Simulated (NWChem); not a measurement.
System: Si₂H₂, singlet; SMILES of its parts [SiH].[SiH]

Input file for NWChem:

```
start job
memory heap 200 mb stack 900 mb global 1100 mb
geometry units angstroms noautosym nocenter noautoz
  Si     0.106867     1.049803     0.375267
  Si    -0.106867    -1.049803     0.375267
  H      1.424126     1.794458     0.374729
  H     -1.424126    -1.794458     0.374729
end
basis spherical
  * library def2-svp
end
dft
  xc pbe0
  iterations 150
end
property
  response 1 0.0
end
task dft property
```

Low-valent species are run as closed-shell singlets; no triplet was tried in these runs. All runs use the structure optimised with PBE-D3(BJ)/def2-SVP.

Static field.

What results follow from this input? (PBE0/def2-SVP.) Quantities: basis functions; isotropic polarisability (bohr³); anisotropy (bohr³).


```yaml
number_of_basis_functions: 46
isotropic polarisability (bohr³): 64.6
anisotropy (bohr³): 56.5
```
